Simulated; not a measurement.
Results of a calculation; reference values are marked as such.
Species: the silicon ion Si9+. Configuration: 1s1 2s2 2p1 3d1 (not the ground configuration).

Level of theory: scalar-relativistic Kohn-Sham, exchange-only B88, spin-unpolarised, spherical densities, point nucleus (a radial shooting solver on a logarithmic mesh with Libxc functionals).

Energy parts (Ry):
part                  energy
total             -325.18037
kinetic            326.57376
electron-nucleus  -689.66787
Hartree             54.04837
exchange           -16.13463

Orbitals (lengths in bohr, moments of r in powers of bohr; r(max) is where P^2 peaks):
| orbital | occ. | eigenvalue (Ry) | r(max) | <1/r> | <r^2> | <r> |
|---|---|---|---|---|---|---|
| 1s | 1 | -169.3072 | 0.07139 | 13.95 | 0.01568 | 0.1082 |
| 2s | 2 | -32.43226 | 0.3984 | 3.170 | 0.2569 | 0.4681 |
| 2p | 1 | -30.58753 | 0.3163 | 3.140 | 0.1974 | 0.4034 |
| 3s | 0 | -12.25624 | 1.089 | 1.261 | 1.518 | 1.156 |
| 3p | 0 | -11.62798 | 1.042 | 1.239 | 1.433 | 1.116 |
| 3d | 1 | -10.74507 | 0.8307 | 1.200 | 1.120 | 0.9850 |
| 4d | 0 | -5.76049 | 2.064 | 0.6435 | 4.887 | 2.066 |
| 4f | 0 | -5.51056 | 1.626 | 0.6154 | 3.767 | 1.838 |

The highest occupied level is 3d at -146.19 eV. The configuration is held as typed, so some empty levels lie below it. Summed over all electrons, <r^2> = 1.847 bohr^2, which gives a Langevin (diamagnetic) susceptibility term of -1.46 x 10^-6 cm^3/mol.

Timing: the calculation behind this needed 0.04 s of wall time on one thread (processor not recorded).
